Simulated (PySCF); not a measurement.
**Unknown compound**

Molecular formula: C6H10ClFSi. Simulated spectra:

1H NMR (300 MHz, computed): δ 6.11 (m, 1H), 5.69 (m, 1H), 5.36 (m, 1H), 4.81 (m, 1H), 3.17 (d, 2H), 2.32 (m, 2H), 1.76 (m, 2H).

13C{1H} NMR (computed): δ 150.6 (CH), 114.8 (CH2), 97.1 (C), 32.3 (CH2), 30.9 (CH2).

Computational details: GFN2-xTB structure, NMR shieldings at PBE0/pcSseg-1/GIAO, in PySCF 2.14.0 with density-fitted response routines (a single conformation, averaged over atoms made equivalent by symmetry, fast rotation or ring inversion, no relativistic terms, in vacuum).

δ = σ(ref) − σ, references computed at the same level: 1H, 13C against TMS.

Problem. Choose the structure that fits.
A. F[C@@H]1C[SiH2]CC/C1=C/Cl
B. CC1=C[SiH2][C@@H](F)[C@H](Cl)C1
C. C=C[C@]1(F)C[Si@H](CCl)C1
D. C=C(F)C/C(Cl)=C\C[SiH3]

Solution. C. 

Rings plus π bonds: 2 (1 ring in the answer). 5 carbon signals for 6 carbons: some carbons are equivalent by symmetry or fast rotation. Carbon types of the structure: 1 × C, 1 × CH, 4 × CH2, leaving 1 H on heteroatoms. δC 150.6: alkene CH; as expected for a trigonal carbon in a double bond. δC 114.8: terminal =CH2 carbon; an sp2 carbon of a C=C bond. δC 97.1: allylic fully substituted sp3 carbon bonded to F; pulled downfield by the heteroatom. δC 32.3: sp3 CH2 bonded to Cl and Si; deshielded by the electronegative neighbour. δH 6.11: hydrogen on an alkene CH; a vinylic proton, deshielded by the sp2 carbon and the C=C anisotropy.

The others: F[C@@H]1C[SiH2]CC/C1=C/Cl would give 6 carbon signals, not 5; C=C(F)C/C(Cl)=C\C[SiH3] would give 6 carbon signals, not 5; CC1=C[SiH2][C@@H](F)[C@H](Cl)C1 would give 6 carbon signals, not 5.

Carbons that carry Cl, above all several Cl atoms, come out too deshielded, partly because spin–orbit coupling is missing. Splittings by 19F in the carbon and heteronuclear signals aren't shown, as no couplings were computed. Shifts are as computed. Against solution values, carbons near 30 ppm lie about +3 ppm off and those near 130 ppm about +5 ppm; carbons on Cl a further +6 ppm. Of 1309 compounds with measured shifts, 239 miss one by over three times the rms of a fit or turn the order of signals round; such compounds aren't used in these exercises. Multiplicities follow the n + 1 count of equivalent neighbours, as no J values were calculated; m marks all less simple cases, F and P coupling included.

Timing: 4 timed runs behind this (PBE0/pcSseg-1 NMR shielding; inputs of 19 atoms) needed 57 s to 1.7 min of wall time each, on one thread of Arm Neoverse N1 or Arm Neoverse V1. The hosts were shared, so the times are rough.
